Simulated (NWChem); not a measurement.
System: AlH₄SF; SMILES of its parts S.[AlH2][F]

```xyz
7

Al    -0.6578    -0.9221     0.0000
H     -1.4094    -0.8805     1.4003
H     -1.4094    -0.8805    -1.4003
F      0.8751    -1.5992     0.0000
S      0.0917     1.5708     0.0000
H      1.0136     1.5036     0.9831
H      1.0136     1.5036    -0.9831
```
Atoms are numbered in this order, from 1.

The geometry was optimised at B3LYP/6-31G* (spherical d).

Symmetry labels are those of Cs in the frame above (b1 and b2, or b-type labels, depend on it).

Problem. List the 6 lowest vertical singlet excitations from PBE/6-31G* (spherical d), full TDDFT (NWChem).

Solution. 
| state | energy (eV) | oscillator strength | symmetry | leading excitation (squared amplitude) |
|---|---|---|---|---|
| S1 | 5.12 | 0.023 | a' | HOMO → LUMO (0.99) |
| S2 | 5.67 | 0.000 | a" | HOMO → LUMO+1 (1.00) |
| S3 | 6.01 | 0.000 | a" | HOMO−1 → LUMO (0.99) |
| S4 | 6.75 | 0.000 | a" | HOMO → LUMO+2 (0.96) |
| S5 | 6.76 | 0.044 | a' | HOMO−1 → LUMO+1 (0.97) |
| S6 | 6.81 | 0.004 | a" | HOMO−2 → LUMO (0.96) |
